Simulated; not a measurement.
Fe3+, configuration [Ar] 3d(up 3.5, down 1.5) (fractional occupations, a model configuration).

Calculated with a radial shooting solver on a logarithmic mesh with Libxc functionals: scalar-relativistic Kohn-Sham, PBE, spin-polarised, spherical densities, point nucleus.

Energy parts (hartree):
total: -1270.31660
kinetic: 1285.60194
electron-nucleus: -3006.26001
Hartree: 504.95256
exchange-correlation: -54.61109

Orbitals (lengths in bohr, moments of r in powers of bohr):
| orbital | occ. | eigenvalue (hartree) | <r^2> | <r> |
|---|---|---|---|---|
| 1s down | 1 | -258.5985 | 0.004596 | 0.05846 |
| 1s up | 1 | -258.5983 | 0.004596 | 0.05846 |
| 2s up | 1 | -31.54177 | 0.08419 | 0.2670 |
| 2s down | 1 | -31.50264 | 0.08404 | 0.2668 |
| 2p up | 3 | -27.07980 | 0.06824 | 0.2356 |
| 2p down | 3 | -27.05019 | 0.06808 | 0.2354 |
| 3s up | 1 | -4.85881 | 0.7439 | 0.8036 |
| 3s down | 1 | -4.77087 | 0.7470 | 0.8052 |
| 3p up | 3 | -3.60102 | 0.8359 | 0.8438 |
| 3p down | 3 | -3.51479 | 0.8421 | 0.8466 |
| 3d up | 3.5 | -1.62410 | 1.213 | 0.9827 |
| 3d down | 1.5 | -1.54255 | 1.259 | 0.9987 |

The highest occupied level is 3d down at -41.975 eV. The density falls to 0.001 e/bohr^3 at r = 2.74 bohr. Summed over all electrons, <r^2> = 13.25 bohr^2, which gives a Langevin (diamagnetic) susceptibility term of -10.5 x 10^-6 cm^3/mol.

The run behind this took 0.14 s (wall time) on one thread (processor not recorded).
